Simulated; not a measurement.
Values are calculated unless marked as measured or tabulated.
Exchange energies: the exact (Fock) value of the Kohn-Sham orbitals and density-functional approximations, as 100 (|E| - |E exact|)/|E exact|, negative where the magnitude is too small. Species: Ba2+ [Xe]; Mg [Ne] 3s2; As3+ [Ar] 3d10 4s2. Code: a radial shooting solver on a logarithmic mesh with Libxc functionals. Model: non-relativistic Kohn-Sham, exchange-only PBE, spin-polarised, spherical densities, point nucleus. Every spin shell is full or empty, so the densities are truly spherical. Functionals are evaluated on that one density, not self-consistently.

| functional | Ba2+ | Mg | As3+ |
|---|---|---|---|
| exact (hartree) | -188.809 | -15.9362 | -80.4494 |
| LDA | -4.66 | -8.51 | -5.63 |
| B88 | +0.01 | +0.19 | +0.22 |
| PBE | -0.43 | -0.35 | -0.26 |
| PBEsol | -2.19 | -3.56 | -2.47 |
| EV93 | -0.39 | +1.95 | +0.27 |
| TPSS | -0.34 | +0.47 | +0.08 |
| Tao-Mo | -0.84 | +0.21 | -0.50 |
| MVS | +0.05 | -0.10 | +0.10 |

Cost: 3 timed runs behind this needed 0.13 to 0.23 s of wall time each, on one thread (processor not recorded).
